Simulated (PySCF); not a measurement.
## Substituent chemical shifts

Parent skeleton `[F:1][C:2]([SiH3:3])([Cl:4])[CH2:5][SiH3:6]`; one hydrogen on atom 3 is replaced by X. Hydrogens on one atom are averaged.

PySCF 2.14.0 with density-fitted response routines calculation with GIAO PBE0/pcSseg-1 shieldings and GFN2-xTB structure; averaged over atoms made equivalent by symmetry, fast rotation or ring inversion, no solvent model, one computed conformer, non-relativistic.

δ = σ(ref) − σ, references computed at the same level: CFCl3 for ¹⁹F; ¹³C and ²⁹Si and ¹H against TMS; HCl for ³⁵Cl.

Known members:
```tsv
X	F1	C2	Si3	Cl4	C5	Si6	H(Si3)	H(C5)	H(Si6)
F	-142.7	120.8	-4.3	369.9	28.3	-77.4	5.18	2.10	3.97
CH2Cl	-135.9	121.3	-38.8	350.0	29.5	-77.0	4.33	1.94	3.97
```

Four more derivatives gave (δ, ppm):
```tsv
compound	F1	C2	Si3	Cl4	C5	Si6	H(Si3)	H(C5)	H(Si6)
1	-140.9	120.0	-26.6	288.4	26.5	-83.7	4.22	1.57	4.10
2	-133.3	122.0	-33.9	368.7	29.5	-77.1	4.66	1.92	3.91
3	-133.6	118.8	-29.9	291.8	25.8	-83.1	4.42	1.60	4.13
4	-140.6	121.5	-20.5	282.4	27.6	-85.0	4.01	1.65	4.09
```

Question: Their substituents are CHCl2, allyl, iPr, isopropenyl. Which is which?

Answer: 1: X = allyl (C=CC[SiH2][C@@](F)(Cl)C[SiH3]); 2: X = isopropenyl (C=C(C)[SiH2][C@@](F)(Cl)C[SiH3]); 3: X = CHCl2 (F[C@@](Cl)(C[SiH3])[SiH2]C(Cl)Cl); 4: X = iPr (CC(C)[SiH2][C@@](F)(Cl)C[SiH3]).

Unscaled 19F shifts against computed CFCl3 carry errors that often reach 10 to 50 ppm.

Time and hardware: 6 timed runs behind this (PBE0/pcSseg-1 NMR shielding; inputs of 14 to 23 atoms) took 55 s to 2.2 min of wall time each (median 96 s), on one thread of Arm Neoverse N1 or Intel Xeon at 2.7 GHz. The hosts were shared with other jobs, which can slow a run.
